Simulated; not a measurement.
# A relaxation, step by step

C$_{2}$H$_{4}$KO (charge +1), closed shell, PBE0-D4/def2-TZVP. Settings:

```yaml
hamiltonian: {xc: pbe0, dispersion: d4}
relax: {f_tol: 0.005, max_steps: 200}
```

Start:

```
8
angstrom
K 0.3477 0.5723 -3.7342
C -0.2979 -0.5484 0.9019
C 0.2660 0.5044 0.0175
O 0.2640 0.4693 -1.2133
H -1.0723 -0.0929 1.5584
H 0.4943 -0.9023 1.5981
H -0.7226 -1.3952 0.3326
H 0.7207 1.3927 0.5390
```

```csv
step,energy less the last (meV),largest force component (eV/Å)
1,35.3,1.399
2,2.2,0.238
3 (rejected trial),3.0,0.296
4,0.1,0.050
5,0.0,0.003
6,0.0,0.002
```

Step 2, positions (Å) and forces (eV/Å):

```tsv
atom	x	y	z	Fx	Fy	Fz
K1	0.347	0.569	-3.724	0.000	0.000	-0.004
C2	-0.297	-0.546	0.900	-0.042	-0.026	0.086
C3	0.262	0.504	0.022	0.096	0.044	-0.109
O4	0.261	0.466	-1.195	-0.018	0.014	0.238
H5	-1.066	-0.095	1.546	0.105	-0.070	-0.095
H6	0.491	-0.896	1.583	-0.108	0.048	-0.106
H7	-0.716	-1.382	0.335	0.061	0.124	0.072
H8	0.717	1.380	0.533	-0.093	-0.133	-0.081
```

Step 4, positions (Å) and forces (eV/Å):

```json
{"atom": "K1", "x": "0.344", "y": "0.560", "z": "-3.723", "Fx": "0.000", "Fy": "0.001", "Fz": "0.003"}
{"atom": "C2", "x": "-0.297", "y": "-0.545", "z": "0.899", "Fx": "-0.010", "Fy": "-0.006", "Fz": "0.021"}
{"atom": "C3", "x": "0.264", "y": "0.506", "z": "0.026", "Fx": "0.020", "Fy": "0.006", "Fz": "-0.028"}
{"atom": "O4", "x": "0.263", "y": "0.471", "z": "-1.189", "Fx": "-0.002", "Fy": "0.006", "Fz": "0.050"}
{"atom": "H5", "x": "-1.063", "y": "-0.098", "z": "1.543", "Fx": "0.022", "Fy": "-0.016", "Fz": "-0.021"}
{"atom": "H6", "x": "0.488", "y": "-0.899", "z": "1.578", "Fx": "-0.024", "Fy": "0.009", "Fz": "-0.024"}
{"atom": "H7", "x": "-0.713", "y": "-1.375", "z": "0.330", "Fx": "0.014", "Fy": "0.030", "Fz": "0.020"}
{"atom": "H8", "x": "0.713", "y": "1.379", "z": "0.537", "Fx": "-0.021", "Fy": "-0.029", "Fz": "-0.020"}
```

Step 5, positions (Å) and forces (eV/Å):

```
atom       x       y       z      Fx      Fy      Fz
  K1   0.344   0.559  -3.722   0.000   0.001   0.001
  C2  -0.296  -0.545   0.899   0.000   0.002   0.002
  C3   0.265   0.506   0.026  -0.001  -0.003  -0.002
  O4   0.263   0.471  -1.188   0.001   0.001   0.000
  H5  -1.062  -0.098   1.543   0.000  -0.001  -0.001
  H6   0.488  -0.900   1.577   0.000  -0.001  -0.002
  H7  -0.713  -1.373   0.329   0.000   0.001   0.002
  H8   0.712   1.378   0.536  -0.001   0.000  -0.002
```

Last step (6):

```xyz
8
angstrom
K 0.3448 0.5602 -3.7213
C -0.2964 -0.5445 0.8991
C 0.2642 0.5059 0.0255
O 0.2629 0.4703 -1.1888
H -1.0617 -0.0977 1.5434
H 0.4881 -0.8995 1.5764
H -0.7136 -1.3730 0.3301
H 0.7116 1.3783 0.5357
```

The run took about 5.5 s on 4 CPU threads of an AMD EPYC 9R45 (shared host).
